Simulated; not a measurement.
Molecule: HBr2 (charge -1, singlet). It need not be the lowest isomer of its formula. 
Coordinates optimised at B3LYP-D3(BJ)/def2-TZVP:
SMILES: Br.[Br-]
```xyz
3

Br     0.0000     0.0000    -1.7252
H      0.0000     0.0000     0.0000
Br     0.0000     0.0000     1.7252
```
Charge -1, spin multiplicity 1.

Basis-set convergence of Hartree-Fock and CCSD correlation energies (hartree) with the program. Cores are frozen in the correlated levels unless marked. No spin-orbit coupling. Frozen are the shells of the preceding noble gas and the d and f shells that filled before the atom's block. No relativistic terms.

```csv
basis,functions,E(HF),"E(corr, CCSD)"
def2-SVPD,90,-5144.88475,-0.30777
def2-TZVPPD,131,-5145.50729,-0.39026
def2-QZVPPD,229,-5145.60463,-0.42661
```

Extrapolating the two largest sets (X = 3 and 4) as X^-3: E(corr) = (64·(-0.42661) - 27·(-0.39026))/37 = -0.4531 Eh, an estimate of the basis-set limit. The largest set recovers 94.1 % of it, the smallest 67.9 %.
